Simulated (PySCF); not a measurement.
## Electric field gradients and quadrupole coupling constants

C6H18N2Si.
Structure used (GFN2-xTB), in Å, numbered top down from 1:
```
atom  x, y, z in Å
C1     1.5030   -1.8066    1.2397
C2     1.2372   -0.3024    1.3285
N3     0.5637    0.2350    0.1690
N4     1.3524    0.4811   -0.9773
C5     2.1250    1.7062   -0.8847
Si6   -1.1253    0.0587   -0.1962
C7    -1.5011   -1.4674   -1.2873
C8    -1.6459    1.6274   -1.1390
C9    -2.0786   -0.0789    1.4481
H10    2.0152   -2.1531    2.1341
H11    2.1210   -2.0427    0.3755
H12    0.5605   -2.3385    1.1419
H13    0.6060   -0.0984    2.1939
H14    2.1844    0.2296    1.4701
H15    1.9635   -0.3129   -1.1643
H16    2.5920    1.8855   -1.8520
H17    1.4337    2.5178   -0.6653
H18    2.9081    1.6959   -0.1143
H19   -0.8823   -1.4544   -2.1795
H20   -1.3075   -2.4022   -0.7685
H21   -2.5376   -1.4825   -1.6095
H22   -2.6738    1.5533   -1.4787
H23   -1.5675    2.5134   -0.5171
H24   -1.0187    1.7771   -2.0106
H25   -1.8497    0.7499    2.1102
H26   -1.8491   -0.9985    1.9765
H27   -3.1487   -0.0660    1.2691
```

Field gradients from the PBE0/pcSseg-1 density (PySCF, non-relativistic), principal values in atomic units, ordered |Vxx| ≤ |Vyy| ≤ |Vzz|:

```tsv
atom	Vxx	Vyy	Vzz
N3	0.2662	1.0935	-1.3596
N4	0.4324	0.9879	-1.4203
```

Question: Find the asymmetry η = (Vxx − Vyy)/Vzz and the couplings χ = eQV/h (234.96 MHz × Q in barn × V in au), with Q(14N) = 0.02044 b.

Answer: 
```csv
atom,environment,nucleus,η,χzz (MHz),χxx (MHz),χyy (MHz)
N3,hydrazine nitrogen,14N,0.61,-6.53,1.28,5.25
N4,hydrazine nitrogen,14N,0.39,-6.82,2.08,4.74
```

Question: What is Vzz at N3 in SI units (1 au = 9.71736 × 10²¹ V/m²)?

Answer: -1.3596 au = -13.212 × 10²¹ V/m².

Were the hydrogens deuterons (Q(2H) = 0.00286 b), χzz would run from 196 kHz (H18) to 255 kHz (H15).

The structure is a single GFN2-xTB conformer in the gas phase; no vibrational or solvent corrections. GFN2-xTB bond lengths can be off by several hundredths of an ångström, more for odd bonds, and the gradients follow them. A larger basis could move these couplings by a tenth or more.

Timing: the PBE0/pcSseg-1 NMR shielding run behind this (27 atoms in its input) took 49 s of wall time on one thread of Intel Xeon 6975P-C, with a peak memory of 1.2 GiB. The host was shared, so the time is rough.
